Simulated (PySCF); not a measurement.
Geometries of 4 isomers of C4H9NO2, from PBE0-D3(BJ)/def2-SVP geometry optimisation, gas phase in PySCF 2.14.0. One conformer each, no zero-point energy, no frequencies.

Question: Which isomer lies lowest at this level?
A.
```xyz
16
angstrom
C      2.104    0.751    0.209
N      0.721    0.406    0.033
C      0.065   -0.433    0.868
O      0.555   -0.971    1.842
C     -1.380   -0.699    0.454
O     -1.902    0.240   -0.442
C     -2.374    1.404    0.179
H      2.444    0.279    1.140
H      2.244    1.841    0.289
H      2.728    0.379   -0.620
H      0.193    0.750   -0.761
H     -1.979   -0.783    1.378
H     -1.405   -1.682   -0.043
H     -1.580    1.928    0.744
H     -3.204    1.182    0.876
H     -2.747    2.074   -0.607
```
B.
```xyz
16
angstrom
C     -2.375    0.098    0.441
C     -1.311   -0.840   -0.073
O     -0.065   -0.198   -0.006
C      1.003   -0.967   -0.470
C      2.318   -0.208   -0.379
N      2.203    1.039    0.124
O      3.356   -0.721   -0.741
H     -3.365   -0.378    0.393
H     -2.402    1.018   -0.161
H     -2.174    0.376    1.486
H     -1.527   -1.138   -1.119
H     -1.290   -1.773    0.525
H      0.869   -1.263   -1.530
H      1.124   -1.903    0.109
H      1.294    1.383    0.403
H      3.032    1.608    0.219
```
C.
```xyz
16
angstrom
C     -0.838   -0.632   -1.075
C     -0.034    0.026    0.040
C      1.101    0.877   -0.517
C      0.460   -0.984    1.057
N     -0.995    1.003    0.737
O     -1.219    0.847    1.912
O     -1.469    1.874    0.045
H     -0.186   -1.311   -1.643
H     -1.673   -1.220   -0.666
H     -1.242    0.127   -1.759
H      0.711    1.643   -1.201
H      1.656    1.374    0.293
H      1.802    0.233   -1.067
H      1.146   -1.682    0.557
H     -0.371   -1.558    1.489
H      0.997   -0.494    1.880
```
D.
```xyz
16
angstrom
C     -1.693    0.509    0.649
C     -0.896   -0.768    0.431
C      0.045   -0.734   -0.770
C      1.057    0.398   -0.747
N      1.877    0.335    0.502
O      1.821    1.277    1.258
O      2.529   -0.669    0.672
H     -2.255    0.794   -0.255
H     -1.042    1.353    0.926
H     -2.420    0.384    1.465
H     -0.311   -0.999    1.338
H     -1.581   -1.621    0.299
H      0.593   -1.686   -0.843
H     -0.533   -0.626   -1.704
H      0.596    1.392   -0.757
H      1.770    0.310   -1.579
```

Answer: B. That is `CCOCC(N)=O` (2-ethoxyacetamide), 6.6 kcal/mol below the next.

```csv
SMILES,atoms numbered as above,E (Eh),relative (kcal/mol),relative (kJ/mol),dipole (D)
CCOCC(N)=O,[CH3:1][CH2:2][O:3][CH2:4][C:5]([NH2:6])=[O:7],-362.38575,0.0,0.0,3.78
CNC(=O)COC,[CH3:1][NH:2][C:3](=[O:4])[CH2:5][O:6][CH3:7],-362.37516,6.6,27.8,3.10
CC(C)(C)[N+](=O)[O-],[CH3:1][C:2]([CH3:3])([CH3:4])[N+:5](=[O:6])[O-:7],-362.30095,53.2,222.6,3.63
CCCC[N+](=O)[O-],[CH3:1][CH2:2][CH2:3][CH2:4][N+:5](=[O:6])[O-:7],-362.29303,58.2,243.4,3.52
```

As drawn, the lowest has an N–H bond, which the highest lacks; the highest has an N–O linkage, which the lowest lacks.

Time and hardware: 4 timed runs behind this (PBE0-D3(BJ)/def2-SVP geometry optimisation; inputs of 16 atoms) took 37 to 56 s of wall time each, on one thread of Intel Xeon 6975P-C or Intel Xeon Platinum 8488C (where recorded). Some hosts were shared with other jobs.
